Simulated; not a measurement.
# How the barrier moves along a series

1,2-elimination: in every member these bonds form or tighten: H–N; these break or loosen: B–N, H–O. Only the spectator groups change.

Gas-phase electronic energies, without zero-point energy, by CCSD(T) at an estimated basis limit (MP2 extrapolated from triple and quadruple zeta, plus CCSD(T) − MP2 in triple zeta); the program, def2-TZVPP and QZVPP, frozen cores, on PBE0-D4/def2-TZVP structures. Extrapolation: Hartree–Fock as exp(−7.88 √X), correlation as X^−2.97. All energies, in kJ/mol, count from the reactant; the end structure is reached by relaxing down from the saddle. Brackets give SMILES, or, where every atom is bracketed, only which atoms are joined. Steps whose reference was doubtful or whose search ended elsewhere are left out.

| reactants | products | saddle | end structure | saddle by PBE0-D4/TZ |
| --- | --- | --- | --- | --- |
| BNH₃ClO ([NH2][B]([OH])[Cl]) | BClO + NH₃, still joined by a dative B–N bond | 204.6 | 118.5 | 194.8 |
| BNH₃OF ([NH2][B]([OH])[F]) | BOF + NH₃, still joined by a dative B–N bond | 212.2 | 131.4 | 201.5 |
| BNH₄O ([NH2][BH][OH]) | BHO ([BH][O]) + NH₃, still joined by a dative B–N bond | ? | 129.1 | 196.8 |
| CH₅BFNO ([CH3][NH][B]([OH])[F]) | CH₅N ([CH3][NH2]) + BOF, still joined by a dative B–N bond | 204.8 | 117.6 | 195.9 |
| CH₆BNO ([CH3][NH][BH][OH]) | CH₅N ([CH3][NH2]) + BHO ([BH][O]), still joined by a dative B–N bond | 198.7 | 117.4 | 193.1 |

(1) What is the height of the saddle for BNH₄O ([NH2][BH][OH])? (Judge from chemistry; the value comes from the calculation.)

(2) How do the PBE0-D4 saddles lie against the coupled-cluster estimate?

T1 diagnostic: at most 0.016.

For scale, one of the runs: CCSD(T)/def2-TZVPP, 225 basis functions, launched by `dft run in.yaml --threads 4 --pin off --events-out ev --progress --plain --max-ram 9574MiB`. Hardware: 4 CPU threads of an Arm Neoverse N1, shared host. Wall time 2.8 min; peak host memory 4 GiB.

Results:

(1) By the calculation: 204.1 kJ/mol relative to the reactant, between the members at 198.7 and 204.6.

(2) All lower, by 5.6 to 10.7 kJ/mol.
